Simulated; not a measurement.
`C[Si]([SiH3])(Cl)Cl` + `N=[CH][SnH3]` → `[SiH3]/N=[CH]\[SnH3]` + `C[SiH](Cl)Cl`  (cleavage of the Si–Si bond)

Program: an electronic-structure code. Geometries: PBE0-D4/def2-TZVP. ΔE: electronic, gas phase. CCSD(T)/CBS is the MP2 limit (def2-TZVPP, def2-QZVPP) plus CCSD(T) − MP2 in def2-TZVPP, frozen cores. DFT in def2-TZVPP. B3LYP here is the variant with VWN-RPA as its local correlation; programs differ in this. def2 core potentials past Kr. For Sn outer-core shells are correlated without core-valence functions, which leaves a few kJ/mol of doubt a bond. Each species was taken in one conformer, which may not be the lowest.

`C[Si]([SiH3])(Cl)Cl`:

Cartesian coordinates in Å:
```
C 1.757 -0.201 0.058
Si 0.023 -0.180 0.715
Si -1.643 0.379 -0.826
Cl -0.414 -2.048 1.467
Cl -0.073 1.171 2.268
H 1.846 -0.929 -0.751
H 2.028 0.786 -0.324
H 2.456 -0.472 0.853
H -1.385 1.742 -1.363
H -2.964 0.349 -0.150
H -1.631 -0.597 -1.948
```

`N=[CH][SnH3]`:

Z-matrix (Å, degrees):
```
Sn
C 1 2.158
H 1 1.709 2 109.2
H 1 1.709 2 109.2 3 -118.2
H 1 1.700 2 108.6 3 120.9
N 2 1.265 1 118.6 3 -120.1
H 2 1.101 1 118.9 3 59.9
H 6 1.024 2 111.7 1 180.0
```

`[SiH3]/N=[CH]\[SnH3]`:

Cartesian coordinates in Å:
```
Si 0.016 -1.004 1.659
N -1.284 -0.576 0.588
C -1.212 0.084 -0.479
Sn 0.552 0.975 -1.450
H 1.332 -0.484 1.173
H -0.279 -0.429 2.994
H 0.073 -2.483 1.746
H -2.148 0.260 -1.033
H 1.293 2.140 -0.449
H 1.693 -0.217 -1.884
H -0.035 1.736 -2.865
```

`C[SiH](Cl)Cl`:

```xyz
8

C     0.062    0.364    0.964
Si    0.047   -0.206   -0.793
Cl   -1.795    0.141   -1.620
Cl    0.440   -2.215   -0.876
H     1.042    0.177    1.410
H    -0.149    1.434    1.013
H    -0.693   -0.169    1.544
H     1.046    0.474   -1.643
```

```csv
level,ΔE (kcal/mol),difference from CCSD(T)/CBS
r2SCAN-D4,-7.9,0.3
ωB97M-V,-8.6,-0.4
r2SCAN,-8.0,0.2
B3LYP,-8.7,-0.5
HF/def2-TZVPP,-10.8,-2.6
MP2/def2-TZVPP,-9.8,-1.6
SCS-MP2/def2-TZVPP,-10.0,-1.8
CCSD(T)/def2-TZVPP,-8.0,0.2
SCS-MP2/def2-QZVPP,-10.2,-2.0
CCSD/CBS(def2),-8.3,-0.1
CCSD(T)/CBS,-8.2,0
```

Largest T1 diagnostic among the species: 0.015.

In def2-TZVPP, CCSD(T) changes the Hartree–Fock value by +2.9 kcal/mol (the triples alone add +0.1 kcal/mol) and MP2 changes it by +1.0 kcal/mol.

CCSD(T)/CBS has its own doubt, a few kJ/mol and more with outer-core shells, so smaller differences from it don't rank the levels.

Wall times of runs on species here (8 to 11 atoms): PBE0-D4/def2-TZVPP single point (4 runs), 2.6 to 4.7 s each; r2SCAN-D4/def2-TZVPP single point (4 runs), 4.4 to 6.5 s each; wB97M-V/def2-TZVPP single point (4 runs), 11 to 16 s each; MP2/def2-QZVPP single point (4 runs), 18 to 28 s each; PBE0-D4/def2-TZVP vibrational analysis (3 runs), 99 s to 3.2 min each; CCSD(T)/def2-TZVPP single point (4 runs), 69 s to 3.5 min each. They ran on 2 to 4 threads of Arm Neoverse V1 or Arm Neoverse V2 (where recorded). Some hosts were shared, and the program was a development build.
